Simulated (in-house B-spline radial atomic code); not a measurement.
## RPA and G0W0 on BLYP: Rn³⁺

Configuration [Xe] 4f14 5d10 6s2 6p3, highest spin, mean-field start BLYP. Computed with an all-electron radial atomic-structure program (B-spline basis): all electrons, scalar-relativistic (spin-free one-electron X2C), finite nucleus, each spin shell either full or empty, empty states to l = 9 with an (l + 1/2)⁻⁴ tail; G0W0 by contour deformation at full frequency.

Without the two-electron picture change, the correlation of inner shells comes somewhat too large for so heavy an element.

Spin-orbit coupling, left out, splits p levels strongly here.

Command:
```bash
python run_gw.py task.json out
```
Settings (radii: box in bohr, nucleus in fm):
```
Z                        86
electrons                83
configuration            [Xe] 4f14 5d10 6s2 6p3
hamiltonian              x2c
method                   b88,lyp
lmax                     9
rms_radius               5.6915
spin_polarised           True
box_radius               14.14
intervals                67
```

Time taken, with all properties: 8.6 s on 1 thread of Arm Neoverse V1, with other jobs on the host.

Energies (hartree):

| term | value |
| --- | --- |
| mean-field total | -23561.83905 |
| Hartree-Fock functional on these orbitals | -23553.99148 |
| direct second order | -8.5262 |
| second-order exchange | 2.1062 |
| SOSEX correction | 1.9886 |

Task: What is the RPA correlation energy, and what remains with SOSEX?

Result: RPA gives -7.5162 hartree (-2.46 eV per electron); RPA + SOSEX gives -5.5276, and the second-order doubles -6.42 hartree (no singles). RPA lacks exchange-type terms and so overcorrelates at short range.

Quasi-particle levels (eV):

```tsv
level	occupied	mean field	Σx - vxc	Σc	QP weight	G0W0
6p up	yes	-35.39	-5.21	?	?	?
6s down	yes	-49.51	-2.99	-2.47	0.937	-54.96
6p down	no	-33.36	6.65	-2.62	0.939	-29.327
```

G0W0 = mean field + (Σx - vxc) + Σc, with Σc (partial-wave tail included) taken at the quasi-particle energy. Only the outer levels were computed. Levels of low weight are left out.

Task: Where does G0W0 put 6p up?

Result: At -41.18 eV, with Σc = -0.58 eV and a quasi-particle weight of 0.938. The tabulated removal energy is 36.9 ± 1.7 eV (NIST, tabulated theory); the calculation leaves out spin-orbit coupling, Breit and QED terms, and what these don't explain is the method's own error.
